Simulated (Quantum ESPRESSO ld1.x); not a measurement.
The numbers below are computed, except where a source is named.
All-electron atom: the tantalum ion Ta21+ in [Kr] 4d10 4f6. Code: ld1.x of Quantum ESPRESSO 7.5. Model: scalar-relativistic Kohn-Sham, LDA (Slater exchange, Perdew-Zunger correlation), spin-polarised, spherical densities, point nucleus; open shells are filled with parallel spins first.

Unscreened Slater integrals over Kohn-Sham orbitals (cm^-1). They are taken over the spin-up orbitals. Empty in this configuration: 5p, 5s.

F0(5p,5p): 214320
F2(5p,5p): 115440
F0(5p,5s): 220620
G1(5p,5s): 150060
F0(5p,4f): 259070
F2(5p,4f): 89756
G2(5p,4f): 29486
G4(5p,4f): 27283
F0(5p,4d): 259610
F2(5p,4d): 89695
G1(5p,4d): 25846
G3(5p,4d): 26450
F0(5s,5s): 227830
F0(5s,4f): 271600
G3(5s,4f): 33812
F0(5s,4d): 272180
G2(5s,4d): 31827
F0(4f,4f): 407030
F2(4f,4f): 210530
F4(4f,4f): 136090
F6(4f,4f): 99137
F0(4f,4d): 404000
F2(4f,4d): 202740
F4(4f,4d): 131950
G1(4f,4d): 226110
G3(4f,4d): 149560
G5(4f,4d): 108000
F0(4d,4d): 406010
F2(4d,4d): 207630
F4(4d,4d): 140250

Derived for the open shells (J is the average intra-shell exchange parameter used in DFT+U). 4f: F4/F2 = 0.646, F6/F2 = 0.471, J = (286 F2 + 195 F4 + 250 F6)/6435 = 17330 cm^-1.

The calculation behind this needed 1.6 s of wall time on one thread (processor not recorded).
